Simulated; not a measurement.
Results of a calculation; reference values are marked as such.
Gd+, configuration [Xe] 4f7 5d1 6s1 (the NIST ground configuration).

Code: a radial shooting solver on a logarithmic mesh with Libxc functionals. Model: scalar-relativistic Kohn-Sham, PBEsol, spin-polarised, spherical densities, point nucleus; open shells are filled with parallel spins first (spin-orbit coupling, left out, can overturn this in heavy ions).

Energy parts (eV):
part                      energy
total                 -306601.95
kinetic                329232.82
electron-nucleus      -747694.16
Hartree                118524.86
exchange-correlation    -6665.47

Orbitals (lengths in bohr, moments of r in powers of bohr; r(max) is where P^2 peaks):
\begin{tabular}{lrrrrrr}
orbital & occ. & eigenvalue (eV) & <1/r> & r(max) & <r^4> & <r> \\ \hline
1s up & 1 & -50089.29 & 71.64 & 0.01392 & 1.142e-06 & 0.02191 \\
1s down & 1 & -50089.28 & 71.64 & 0.01392 & 1.142e-06 & 0.02191 \\
2s up & 1 & -8275.067 & 16.62 & 0.07902 & 0.0001816 & 0.09330 \\
2s down & 1 & -8274.962 & 16.62 & 0.07902 & 0.0001816 & 0.09330 \\
2p up & 3 & -7365.129 & 15.52 & 0.06395 & 0.0001357 & 0.08238 \\
2p down & 3 & -7365.051 & 15.52 & 0.06395 & 0.0001357 & 0.08238 \\
3s up & 1 & -1839.518 & 6.094 & 0.2244 & 0.007049 & 0.2446 \\
3s down & 1 & -1836.834 & 6.100 & 0.2243 & 0.007022 & 0.2444 \\
3p up & 3 & -1557.676 & 5.729 & 0.2202 & 0.007392 & 0.2432 \\
3p down & 3 & -1555.005 & 5.735 & 0.2201 & 0.007358 & 0.2429 \\
3d up & 5 & -1185.247 & 5.437 & 0.1801 & 0.005906 & 0.2214 \\
3d down & 5 & -1183.175 & 5.443 & 0.1800 & 0.005866 & 0.2210 \\
4s up & 1 & -377.1521 & 2.571 & 0.5157 & 0.1732 & 0.5531 \\
4s down & 1 & -371.0296 & 2.570 & 0.5155 & 0.1733 & 0.5531 \\
4p up & 3 & -284.2459 & 2.363 & 0.5383 & 0.2271 & 0.5854 \\
4p down & 3 & -278.1688 & 2.362 & 0.5381 & 0.2277 & 0.5856 \\
4d up & 5 & -155.7715 & 2.083 & 0.5591 & 0.3579 & 0.6361 \\
4d down & 5 & -149.7537 & 2.080 & 0.5588 & 0.3624 & 0.6371 \\
5s up & 1 & -57.2531 & 1.002 & 1.191 & 5.801 & 1.326 \\
5s down & 1 & -53.7760 & 0.9845 & 1.204 & 6.136 & 1.344 \\
5p up & 3 & -34.5353 & 0.8448 & 1.348 & 11.61 & 1.551 \\
5p down & 3 & -31.7166 & 0.8273 & 1.368 & 12.40 & 1.576 \\
4f up & 7 & -16.8031 & 1.533 & 0.5664 & 2.511 & 0.8535 \\
4f down & 0 & -11.3590 & 1.492 & 0.5692 & 3.598 & 0.8965 \\
6s up & 1 & -9.8534 & 0.3522 & 3.169 & 303.7 & 3.572 \\
5d up & 1 & -9.0740 & 0.5171 & 1.915 & 104.6 & 2.515 \\
5d down & 0 & -7.1212 & 0.5030 & 1.952 & 117.4 & 2.578 \\
\end{tabular}

The highest occupied level is 5d up at -9.074 eV. The configuration is held as typed, so some empty levels lie below it. The density falls to 0.001 e/bohr^3 at r = 4.55 bohr. Spin moment in Bohr magnetons: 9. Summed over all electrons, <r^2> = 58.06 bohr^2, which gives a Langevin (diamagnetic) susceptibility term of -46 x 10^-6 cm^3/mol. For comparison, the ionisation energy in NIST's Atomic Spectra Database is 12.08 eV (semi-empirical). In exact Kohn-Sham theory the highest level is minus the ionisation energy, but local and semilocal functionals leave it too shallow, through self-interaction and a potential that decays too fast; potentials with the right tail come closer.

The calculation behind this took 0.29 s (wall time) on one thread (processor not recorded).
